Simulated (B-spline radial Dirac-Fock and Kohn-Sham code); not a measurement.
## Ionisation of each subshell: Am¹²⁺

System: Am¹²⁺, [Xe] 4f14 5d10 5f1 6s2 6p2; nuclear rms radius 5.9048 fm (A = 243).

The run's input, task.json:

```json
{"items": [{
  "Z": 95,
  "q": 12,
  "cfg": [[1, 0, 2], [2, 0, 2], [2, 1, 6], [3, 0, 2], [3, 1, 6], [3, 2, 10], [4, 0, 2], [4, 1, 6], [4, 2, 10], [4, 3, 14], [5, 0, 2], [5, 1, 6], [5, 2, 10], [5, 3, 1], [6, 0, 2], [6, 1, 2]],
  "A": 243,
  "rrms": 5.9048,
  "do": ["binding"]
}]}
```

Run with: `python xray_run.py task.json out`

Method: Dirac-Fock (average of configuration) total-energy differences with a finite nucleus, the Breit interaction including its frequency dependence, and self-energy and vacuum-polarisation corrections. Computed with a radial finite-basis atomic code. No correlation. Energies are counted from the vacuum level.

All terms are in eV, carry their sign (relaxation lowers the binding energy) and add up to the binding energy; ⟨r⟩ is the mean radius of the orbital in the initial state.

```csv
subshell,−ε (Koopmans),relaxation,Gaunt,retardation,QED,binding energy,⟨r⟩ (bohr)
K (1s),126114.5,-101.78,-594.85,57.75,-287.45,125188.2,0.013
L1 (2s),24207.5,-58.55,-73.57,5.79,-48.55,24032.7,0.054
L2 (2p1/2),23351.0,-64.65,-123.77,11.52,-4.54,23169.6,0.043
L3 (2p3/2),18852.0,-57.89,-77.11,18.70,-6.49,18729.3,0.054
M1 (3s),6416.7,-30.82,-14.76,1.18,-11.39,6360.9,0.140
M2 (3p1/2),6026.7,-32.52,-24.75,1.86,-1.40,5969.9,0.131
M3 (3p3/2),4971.1,-28.84,-14.92,3.82,-1.75,4929.4,0.150
M4 (3d3/2),4361.4,-32.66,-11.02,1.09,0.79,4319.6,0.130
M5 (3d5/2),4152.8,-31.46,-7.75,1.19,0.28,4115.0,0.135
N1 (4s),1864.4,-11.95,-3.46,0.28,-3.05,1846.2,0.303
N2 (4p1/2),1685.5,-12.17,-5.89,0.42,-0.29,1667.6,0.301
N3 (4p3/2),1402.0,-10.34,-3.20,0.93,-0.40,1389.0,0.337
N4 (4d3/2),1117.9,-10.68,-1.86,0.15,0.25,1105.8,0.333
N5 (4d5/2),1065.9,-10.15,-1.07,0.19,0.12,1055.0,0.343
N6 (4f5/2),691.1,-11.10,0.03,-0.10,0.24,680.2,0.330
N7 (4f7/2),677.4,-10.81,0.39,-0.09,0.18,667.1,0.335
O1 (5s),588.9,-3.05,-0.81,0.06,-0.77,584.4,0.625
O2 (5p1/2),514.3,-2.94,-1.34,0.09,-0.04,510.1,0.648
O3 (5p3/2),443.2,-2.31,-0.67,0.22,-0.07,440.3,0.718
O4 (5d3/2),328.7,-1.99,-0.27,0.02,0.08,326.5,0.780
O5 (5d5/2),317.5,-1.83,-0.11,0.03,0.05,315.6,0.804
"O6,7 (5f)",195.9,-1.04,0.13,-0.02,0.05,?,0.988
P1 (6s),231.8,-0.44,-0.22,0.02,-0.22,230.9,1.231
"P2,3 (6p)",194.0,-0.29,-0.25,0.05,-0.01,193.5,1.424
```

Question: Which binding energy belongs in the row of O6,7 (5f)?

Answer: 195.0 eV, the sum of the terms in that row (to rounding).

For the deepest level, K (1s), the Breit terms make up -0.429 % of the binding energy, QED -0.230 % and orbital relaxation -0.081 %.

Spin-orbit splittings: 2p 4440.3 eV, 3p 1040.5 eV, 3d 204.6 eV, 4p 278.6 eV, 4d 50.72 eV, 4f 13.13 eV, 5p 69.74 eV, 5d 10.92 eV.

Going to the tabulated ground configuration of the next ion removes an electron from O6,7 (5f), computed at 195.0 eV. NIST lists 206 ± 10 eV as the ionisation energy of this species (theoretical), +11.01 eV from the computed value. Where a p, d or f shell is open in either ion the computed value averages over both j values and all terms, while the table refers to the lowest levels; that difference holds spin-orbit splitting (largest in heavy or highly charged ions), term energies where several electrons share open shells, and correlation, and it can reach 10 % or more.
